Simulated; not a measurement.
Reactions of CH4AlBrOS, SMILES `O[CH2][Al]([SH])[Br]`.

Computed with an electronic-structure code on PBE0-D4/def2-TZVP structures; ΔE is electronic, products minus reactants. CBS: MP2 limit from def2 TZ/QZ plus the TZ coupled-cluster correction, frozen cores. This one scheme is used for every species. Functionals use def2-TZVPP. B3LYP here is the variant with VWN-RPA as its local correlation; programs differ in this. For Br outer-core shells are correlated without core-valence functions, which leaves a few kJ/mol of doubt a bond. Scalar relativity is left out up to krypton. One conformer a species, not always the lowest.

| reaction | CCSD/CBS(def2) (eV) | B3LYP-D4 (eV) | HF/CBS(def2) (eV) |
| --- | --- | --- | --- |
| `O[CH2][Al]([SH])[Br]` + `NBO` → `OBNCO` + `[SH][AlH][Br]` | 0.25 | 0.25 | 0.14 |
| `O[CH2][Al]([SH])[Br]` + `[SH][Zn][Cl]` → `[SH][Al]([Cl])[Br]` + `O[CH2][Zn][SH]` | 0.00 | -0.10 | 0.20 |
| `O[CH2][Al]([SH])[Br]` + `CBN(C)C` → `C[N](C)[Al]([SH])[Br]` + `CBCO` | 0.37 | 0.39 | 0.29 |
| `O[CH2][Al]([SH])[Br]` + `COCCO` → `OCCOCCO` + `[SH][AlH][Br]` | 0.01 | 0.07 | -0.08 |
| `O[CH2][Al]([SH])[Br]` + `ClC[SiH2]Br` → `[SH][Al]([Br])[Br]` + `OC[SiH2]CCl` | -0.72 | -0.73 | -0.71 |

Task: Give the CCSD(T)/CBS values in the same order. (Estimate.)

Result: the program gave: 0.25, -0.04, 0.39, 0.02, -0.73 eV.

Largest T1 diagnostic: 0.014, for `O[CH2][Zn][SH]`.

Wall-clock times of runs on species here: PBE0-D4/def2-TZVP vibrational analysis (9 runs), 20 s to 3.2 min each. They ran on 2 to 4 threads of Arm Neoverse V2 (where recorded), plus one NVIDIA H100 GPU for one of the runs. Some shared hosts and GPUs; development build.
